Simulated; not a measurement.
Lr2+, 101 electrons, occupied as [Rn] 5f13.5 7s1.5 (fractional occupations, a model configuration).

Calculated with a radial shooting solver on a logarithmic mesh with Libxc functionals: scalar-relativistic Kohn-Sham, PBE, spin-polarised, spherical densities, point nucleus; open shells are filled with parallel spins first (spin-orbit coupling, left out, can overturn this in heavy ions).

Energy parts (eV):
| part | energy |
|---|---|
| total | -1021741.94 |
| kinetic | 1280319.77 |
| electron-nucleus | -2657523.43 |
| Hartree | 371301.23 |
| exchange-correlation | -15839.52 |

Orbitals (lengths in bohr, moments of r in powers of bohr):
orbital  occ.  eigenvalue (eV)      <r^2>
1s up       1        -154371.5  0.0001855
1s down     1        -154371.5  0.0001855
2s up       1        -30220.66   0.002731
2s down     1        -30220.65   0.002731
2p up       3        -23847.39   0.002641
2p down     3        -23847.38   0.002641
3s up       1        -7908.150    0.01760
3s down     1        -7908.064    0.01760
3p up       3        -6185.680    0.02000
3p down     3        -6185.587    0.02000
3d up       5        -4967.514    0.01686
3d down     5        -4967.439    0.01686
4s up       1        -2156.783    0.07942
4s down     1        -2156.725    0.07942
4p up       3        -1598.155    0.09657
4p down     3        -1598.107    0.09657
4d up       5        -1133.817     0.1042
4d down     5        -1133.762     0.1042
4f up       7        -673.4479    0.09722
4f down     7        -673.3633    0.09722
5s up       1        -520.5459     0.3191
5s down     1        -520.3033     0.3190
5p up       3        -340.1125     0.4180
5p down     3        -339.8080     0.4178
5d up       5        -178.7267     0.5583
5d down     5        -178.3829     0.5582
6s up       1         -90.8906      1.510
6s down     1         -90.5901      1.511
6p up       3         -48.7840      2.458
6p down     3         -48.5076      2.453
5f up       7         -31.9193      1.138
5f down   6.5         -31.5738      1.138
7s up       1         -19.4162      9.471
7s down   0.5         -18.9697      9.521

The highest occupied level is 7s down at -18.970 eV. Summed over all electrons, <r^2> = 59.57 bohr^2, which gives a Langevin (diamagnetic) susceptibility term of -47.2 x 10^-6 cm^3/mol. The density falls to 0.001 e/bohr^3 at r = 4.18 bohr.

Time and hardware: the calculation behind this took 0.51 s of wall time on one thread (processor not recorded).
